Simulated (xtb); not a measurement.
xtb input (GFN2-xTB):

```bash
xtb mol.xyz --gfn 2 --sp --chrg -1 --uhf 0
```
mol.xyz:
```
6

Si    -1.53619033     0.29221664    -0.40696884
As     0.71875004    -0.13014525     0.20687279
H     -1.78935326     1.75630085    -0.29774002
H     -2.42810929    -0.40119054     0.56423249
H      1.29611773     0.41542681    -1.09383569
H      0.70925816    -1.56677673    -0.30189512
```

End of the output:

```
         :::::::::::::::::::::::::::::::::::::::::::::::::::::
         ::                     SUMMARY                     ::
         :::::::::::::::::::::::::::::::::::::::::::::::::::::
         :: total energy              -6.260958109250 Eh    ::
         :: gradient norm              0.038520931702 Eh/a0 ::
         :: HOMO-LUMO gap              2.725007106321 eV    ::
         ::.................................................::
         :: SCC energy                -6.287951967622 Eh    ::
         :: -> isotropic ES            0.113075304309 Eh    ::
         :: -> anisotropic ES         -0.002858905705 Eh    ::
         :: -> anisotropic XC         -0.000306037091 Eh    ::
         :: -> dispersion             -0.005230169196 Eh    ::
         :: repulsion energy           0.026993858372 Eh    ::
         :: add. restraining           0.000000000000 Eh    ::
         :: total charge              -1.000000000000 e     ::
         :::::::::::::::::::::::::::::::::::::::::::::::::::::

           -------------------------------------------------
          |                Property Printout                |
           -------------------------------------------------

    * Orbital Energies and Occupations

         #    Occupation            Energy/Eh            Energy/eV
      -------------------------------------------------------------
         1        2.0000           -0.4090850             -11.1318
         2        2.0000           -0.3421122              -9.3093
         3        2.0000           -0.2476956              -6.7401
         4        2.0000           -0.2089677              -5.6863
         5        2.0000           -0.2070604              -5.6344
         6        2.0000           -0.1477206              -4.0197
         7        2.0000           -0.0770786              -2.0974 (HOMO)
         8                          0.0230635               0.6276 (LUMO)
         9                          0.0509147               1.3855
        10                          0.0738151               2.0086
        11                          0.1066486               2.9021
        12                          0.1518332               4.1316
        13                          0.1815219               4.9395
        14                          0.1865552               5.0764
Note: The following floating-point exceptions are signalling: IEEE_UNDERFLOW_FLAG IEEE_DENORMAL
normal termination of xtb
        15                          0.2013635               5.4794
        16                          0.3085546               8.3962
        17                          0.3157478               8.5919
        18                          0.4993783              13.5888
       ...                                ...                  ...
        22                          1.2782584              34.7832
      -------------------------------------------------------------
                  HL-Gap            0.1001422 Eh            2.7250 eV
             Fermi-level           -0.0270075 Eh           -0.7349 eV

     #   Z          covCN         q      C6AA      α(0)
     1  14 Si       2.738     0.032   197.043    30.827
     2  33 As       2.856    -0.201   220.234    27.199
     3   1 H        0.910    -0.246    15.100     6.079
     4   1 H        0.910    -0.246    15.100     6.079
     5   1 H        0.969    -0.169     8.704     4.611
     6   1 H        0.969    -0.169     8.704     4.611

 Mol. C6AA /au·bohr⁶  :       1785.337555
 Mol. C8AA /au·bohr⁸  :      86944.241850
 Mol. α(0) /au        :         79.403916

Wiberg/Mayer (AO) data.
largest (>0.10) Wiberg bond orders for each atom

 ---------------------------------------------------------------------------
     #   Z sym  total        # sym  WBO       # sym  WBO       # sym  WBO
 ---------------------------------------------------------------------------
     1  14 Si   2.887 --     2 As   1.196     4 H    0.855     3 H    0.855
     2  33 As   3.268 --     1 Si   1.196     5 H    0.978     6 H    0.978
     3   1 H    0.939 --     1 Si   0.855
     4   1 H    0.939 --     1 Si   0.855
     5   1 H    0.971 --     2 As   0.978
     6   1 H    0.971 --     2 As   0.978
 ---------------------------------------------------------------------------

Topologies differ in total number of bonds
Writing topology from bond orders to xtbtopo.mol

molecular dipole:
                 x           y           z       tot (Debye)
 q only:        0.959      -0.197       0.218
   full:        1.635      -0.180       0.761       4.607
molecular quadrupole (traceless):
                xx          xy          yy          xz          yz          zz
 q only:       -6.632       3.406       0.843       2.528       0.981       5.789
  q+dip:       -8.722       2.758       3.788      -2.649       1.090       4.934
   full:       -9.308       2.639       5.996      -5.254       0.204       3.312

           -------------------------------------------------
          | TOTAL ENERGY               -6.260958109250 Eh   |
          | GRADIENT NORM               0.038520931702 Eh/α |
          | HOMO-LUMO GAP               2.725007106321 eV   |
           -------------------------------------------------

------------------------------------------------------------------------
------------------------------------------------------------------------
 total:
 SCF:
```
